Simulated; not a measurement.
Am4+, configuration [Hg] 5f5 6p5 7p1 (not the ground configuration). All-electron calculation, non-relativistic Kohn-Sham, PBE, spin-unpolarised, spherical densities, point nucleus; relativity is left out, which matters for an element this heavy. Program: a radial shooting solver on a logarithmic mesh with Libxc functionals.

Radial electron density D(r) = 4 pi r^2 rho(r):

| r (bohr) | D(r) (e/bohr) |
|---|---|
| 0.001596 | 14.64 |
| 0.00218 | 24.46 |
| 0.003002 | 39.70 |
| 0.004102 | 60.19 |
| 0.005604 | 84.73 |
| 0.007717 | 108.6 |
| 0.01054 | 122.3 |
| 0.01452 | 121.1 |
| 0.01983 | 114.8 |
| 0.0271 | 126.3 |
| 0.03732 | 161.0 |
| 0.05098 | 177.6 |
| 0.07021 | 157.4 |
| 0.09591 | 159.8 |
| 0.131 | 172.2 |
| 0.1804 | 127.3 |
| 0.2465 | 122.9 |
| 0.3395 | 117.1 |
| 0.4638 | 55.26 |
| 0.6336 | 42.75 |
| 0.8726 | 31.58 |
| 1.192 | 14.89 |
| 1.642 | 8.146 |
| 2.243 | 2.600 |
| 3.064 | 0.6706 |
| 4.219 | 0.2994 |
| 5.764 | 0.04446 |
| 7.938 | 0.0009752 |

D(r) has 5 maxima, at r = 0.0120, 0.0490, 0.122, 0.287, 0.649 bohr, and minima at 0.0202, 0.0811, 0.212, 0.580 bohr, inside which lie 1.90, 11.47, 30.94, 62.60 electrons.

Run time: the calculation behind this needed 0.2 s (wall time) on one thread (processor not recorded).
